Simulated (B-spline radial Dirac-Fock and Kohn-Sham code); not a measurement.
Magnetic form factor of the 4f shell of Pu³⁶⁺

System: the Pu³⁶⁺ ion in the configuration [Kr] 4d10 4f12.

Calculated with a radial finite-basis atomic code, using configuration-average Dirac-Fock orbitals. ⟨j_K⟩ is the integral of the 4f radial density with the spherical Bessel function j_K(4πsr), s = sin θ/λ.

Hund's rules give S = 1, L = 5, J = 6 for 4f12, so g = 1.167, and the dipole approximation is F = ⟨j0⟩ + C₂⟨j2⟩ with C₂ = (2 − g)/g = 0.714.

| s (Å⁻¹) | ⟨j0⟩ | ⟨j2⟩ | ⟨j4⟩ | ⟨j6⟩ | F (dipole) |
| --- | --- | --- | --- | --- | --- |
| 0 | 1.0000 | 0.0000 | 0.0000 | 0.0000 | 1.0000 |
| 0.06 | 0.9969 | 0.0012 | 0.0000 | 0.0000 | 0.9978 |
| 0.07 | 0.9958 | 0.0017 | 0.0000 | 0.0000 | 0.9970 |
| 0.09 | 0.9931 | 0.0028 | 0.0000 | 0.0000 | 0.9950 |
| 0.11 | 0.9897 | 0.0041 | 0.0000 | 0.0000 | 0.9926 |
| 0.14 | 0.9833 | 0.0067 | 0.0000 | 0.0000 | 0.9881 |
| 0.18 | 0.9726 | 0.0109 | 0.0000 | 0.0000 | 0.9804 |
| 0.23 | 0.9556 | 0.0176 | 0.0001 | 0.0000 | 0.9682 |
| 0.28 | 0.9349 | 0.0257 | 0.0003 | 0.0000 | 0.9532 |
| 0.36 | 0.8946 | 0.0412 | 0.0007 | 0.0000 | 0.9240 |
| 0.45 | 0.8402 | 0.0616 | 0.0017 | 0.0000 | 0.8842 |
| 0.56 | 0.7634 | 0.0893 | 0.0038 | 0.0001 | 0.8272 |
| 0.71 | 0.6471 | 0.1286 | 0.0088 | 0.0004 | 0.7389 |
| 0.89 | 0.5026 | 0.1715 | 0.0187 | 0.0013 | 0.6251 |
| 1.11 | 0.3379 | 0.2094 | 0.0359 | 0.0039 | 0.4874 |
| 1.4 | 0.1656 | 0.2277 | 0.0635 | 0.0107 | 0.3282 |

Radial moments of the shell: ⟨r²⟩ = 0.1165, ⟨r⁴⟩ = 0.02232, ⟨r⁶⟩ = 0.006409 in powers of bohr.
